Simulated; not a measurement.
Reaction (redistribution): `[BH2][GaH][OH]` + `[AlH2][CH2]CBr` → `[OH][GaH][CH2][AlH2]` + `BCBr`

Computed with an electronic-structure code on PBE0-D4/def2-TZVP structures; ΔE is electronic, products minus reactants. CCSD(T)/CBS adds triple-zeta CCSD(T) − MP2 to the extrapolated MP2 energy (def2 sets, frozen cores). Functionals use def2-TZVPP. B3LYP here is the variant with VWN-RPA as its local correlation; programs differ in this. For Br, Ga outer-core shells are correlated without core-valence functions, which leaves a few kJ/mol of doubt a bond. Scalar relativity is left out up to krypton. Each species was taken in one conformer, which may not be the lowest. Close contacts that the SMILES don't draw, and that count in the energies: Br···B 2.32 Å in `BCBr`.

`[BH2][GaH][OH]`:

Cartesian coordinates in Å:
```
B 0.994 -0.364 0.888
Ga -0.751 0.388 0.039
O -1.019 0.242 -1.734
H 1.980 0.305 1.008
H 1.069 -1.489 1.291
H -1.962 1.113 0.718
H -0.310 -0.195 -2.210
```

`[AlH2][CH2]CBr`:

Cartesian coordinates in Å:
```
Al 1.395 -0.194 1.075
C -0.211 0.533 0.196
C -0.773 -0.322 -0.900
Br -2.376 0.456 -1.745
H 2.004 -1.586 0.610
H 2.063 0.638 2.248
H -0.962 0.709 0.976
H 0.046 1.530 -0.183
H -0.081 -0.466 -1.727
H -1.105 -1.298 -0.551
```

`[OH][GaH][CH2][AlH2]`:

Cartesian coordinates in Å:
```
O -1.736 -1.415 -1.140
Ga -0.269 -1.479 -0.110
C 0.207 0.128 0.903
Al 0.924 1.577 -0.166
H -2.212 -0.583 -1.103
H 0.485 -2.841 -0.188
H 0.916 -0.174 1.680
H -0.725 0.472 1.369
H -0.079 2.600 -0.853
H 2.489 1.714 -0.392
```

`BCBr`:

Z-matrix (Å, degrees):
```
B
Br 1 2.319
C 1 1.554 2 57.8
H 1 1.193 2 106.4 3 114.6
H 1 1.193 2 106.4 3 -114.6
H 3 1.085 1 120.9 2 103.6
H 3 1.086 1 120.9 2 -103.6
```

```tsv
level	ΔE (kJ/mol)	difference from CCSD(T)/CBS
PBE-D4	-97.7	1.8
PBE0-D4	-97.3	2.2
B3LYP-D4	-90.4	9.1
ωB97X-V	-89.5	10.0
ωB97M-V	-97.7	1.8
B2PLYP	-95.2	4.3
r2SCAN	-100.5	-1.0
PBE0	-96.1	3.4
B3LYP	-88.0	11.5
HF/def2-TZVPP	-74.4	25.1
MP2/def2-TZVPP	-108.5	-9.0
CCSD(T)/def2-TZVPP	-99.4	0.1
HF/def2-QZVPP	-74.3	25.2
MP2/def2-QZVPP	-108.5	-9.0
SCS-MP2/def2-QZVPP	-98.7	0.8
CCSD/CBS(def2)	-94.3	5.2
CCSD(T)/CBS	-99.5	0
```

Largest T1 diagnostic among the species: 0.015.

In def2-TZVPP, CCSD(T) changes the Hartree–Fock value by −25.0 kJ/mol (the triples alone add −5.3 kJ/mol) and MP2 changes it by −34.1 kJ/mol.

CCSD(T)/CBS has its own doubt, a few kJ/mol and more with outer-core shells, so smaller differences from it don't rank the levels.

Wall times of runs on species here (7 to 10 atoms): PBE-D4/def2-TZVPP single point (4 runs), 0.95 to 4.5 s each on 2 to 4 threads; B3LYP-D4/def2-TZVPP single point (4 runs), 1.4 to 7.5 s each on 2 to 4 threads; B97M-V/def2-TZVPP single point (2 runs), 3 to 6.5 s each on 2 threads; wB97M-V/def2-TZVPP single point (4 runs), 3.6 to 19 s each on 2 to 4 threads; PBE0-D4/def2-TZVP relaxation (4 runs), 7.5 to 98 s each on 2 to 4 threads; PBE0-D4/def2-TZVP vibrational analysis (2 runs), 34 to 55 s each on 2 threads. They ran on various AMD EPYC and Arm Neoverse processors. The hosts were shared, and the program was a development build.
